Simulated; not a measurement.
`[NH2][Nb]([NH2])(=[S])[Cl]` + H–F → `[NH2][Nb]([F])(=[S])[Cl]` + NH₃ at 700 K and 1 bar (ligand exchange at the Nb–N bond).

Computed with an electronic-structure code on PBE0-D4/def2-TZVP structures; ΔE is electronic, products minus reactants. CCSD(T)/CBS is the MP2 limit (def2-TZVPP, def2-QZVPP) plus CCSD(T) − MP2 in def2-TZVPP, frozen cores. This one scheme is used for every species. Elements past krypton have def2 core potentials. For Nb outer-core shells are correlated without core-valence functions, which leaves a few kJ/mol of doubt a bond. Each species was taken in one conformer, which may not be the lowest.

```
                     species  CCSD(T)/CBS energy (Eh)  H − E (kJ/mol)  S (J/(mol·K))
`[NH2][Nb]([NH2])(=[S])[Cl]`              -1026.47008           223.1          500.5
                         H–F               -100.39570            45.2          198.5
  `[NH2][Nb]([F])(=[S])[Cl]`              -1070.38350           151.2          466.0
                         NH₃                -56.50880           116.9          226.5
```

H − E and S are ideal-gas, rigid-rotor, harmonic terms from PBE0-D4/def2-TZVP, for one conformer and one mirror image of each species. 1 Eh = 2625.50 kJ/mol, R = 8.31446 J/(mol·K).

Problem. By hand: ΔE, ΔH, ΔS and ΔG.

Solution. ΔE = (-1070.38350) + (-56.50880) − (-1026.47008) − (-100.39570) = -0.02652 Eh = -69.6 kJ/mol. Δ(H − E) = 151.2 + 116.9 − 223.1 − 45.2 = -0.2, so ΔH = -69.8 kJ/mol. ΔS = 466.0 + 226.5 − 500.5 − 198.5 = -6.5 J/(mol·K). ΔG = -69.8 − 700 × (-6.5)/1000 = -65.2 kJ/mol.

Problem. By hand: the equilibrium constant, and the temperature at which ΔG would vanish if ΔH and ΔS stayed fixed.

Solution. log₁₀ K = −ΔG/(RT ln 10) = 4.9. ΔG = 0 at ΔH/ΔS = 10738 K, far beyond where these terms or the molecules hold.

The number of gas molecules stays the same, so ΔS is small and ΔH decides. A doubt of 5 kJ/mol in ΔE shifts log₁₀ K by 0.4 here. Other conformers and mirror images would add mixing entropy, several J/(mol·K) or more a flexible species. These are equilibria of isolated gas molecules and say nothing of rates. Largest T1 diagnostic: 0.023 (customary marks: 0.02 for closed shells, 0.045 for open ones).

Wall-clock times of runs on species here (2 to 9 atoms): PBE0-D4/def2-TZVPP single point (4 runs), 0.15 to 3.4 s each on 2 to 4 threads; CCSD(T)/def2-QZVPP single point (2 runs), 0.75 to 10 s each on 2 threads; PBE0-D4/def2-TZVP relaxation (4 runs), 0.76 to 17 s each on 2 to 4 threads; MP2/def2-QZVPP single point (2 runs), 13 to 14 s each on 4 threads; CCSD(T)/def2-TZVPP single point (4 runs), 0.25 s to 2.6 min each on 2 to 4 threads; PBE0-D4/def2-TZVP vibrational analysis (4 runs), 1.2 to 92 s each on 2 to 4 threads. They ran on various AMD EPYC and Intel Xeon processors (where recorded). Some hosts were shared with other jobs. The program was a development build.
